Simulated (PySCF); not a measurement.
Input of a response calculation (the driver script's job line, then coordinates in Å):

```
{"job": {"kind": "uv", "xc": "CAM-B3LYP", "basis": "def2-SVPD", "nstates": 8, "ntriplets": 3}, "charge": 0, "multiplicity": 1}
C     -2.233590     1.111278     0.298270
C     -1.287486     0.490605    -0.109964
P     -0.053753    -0.646001    -0.652748
Se    -0.556048    -2.656054    -0.508513
C      1.379550    -0.142754     0.242385
C      2.354396     0.036684     0.923781
H     -3.032362     1.704626     0.639803
H      0.231657    -0.141993    -1.926760
H      3.211196     0.249603     1.495806
```

Theory: TDDFT CAM-B3LYP/def2-SVPD, vertical, gas phase, core orbitals frozen in the response in PySCF. Job line and output are in the format of a driver script around the code.

Task: What does the script print for it, SCF cycles aside?

Result: 
```
converged SCF energy = -2896.5191712900

Static polarisability (au): isotropic 98.274, principal 72.768 109.999 112.056

Singlet excitations
state   eV       nm        f      main configurations
  1   4.1553    298.4   0.01002   H->L 0.47, H-1->L 0.47
  2   4.1752    297.0   0.02418   H-1->L 0.48, H->L 0.47
  3   4.6786    265.0   0.00045   H->L+1 0.50, H-1->L+1 0.44
  4   4.8583    255.2   0.00972   H-1->L+1 0.46, H->L+1 0.40
  5   5.1913    238.8   0.00072   H-1->L+2 0.48, H->L+2 0.42
  6   5.5427    223.7   0.06764   H->L+2 0.41, H-1->L+2 0.36
  7   5.8097    213.4   0.00946   H-1->L+3 0.45, H->L+3 0.36
  8   5.8199    213.0   0.02335   H->L+3 0.44, H-1->L+3 0.36

Triplet excitations (Tamm-Dancoff, eV): 3.6893 3.7172 4.4966
```

Geometry: GFN2-xTB; no solvent, vibrations or thermal averaging. The CAM-B3LYP/def2-SVPD calculation is non-relativistic and has no spin–orbit coupling, an omission that weighs most on selenium.

H and L stand for HOMO and LUMO.

Cost: the TDDFT CAM-B3LYP/def2-SVPD run behind this (9 atoms in its input) took 59 s of wall time on one thread (processor not recorded).
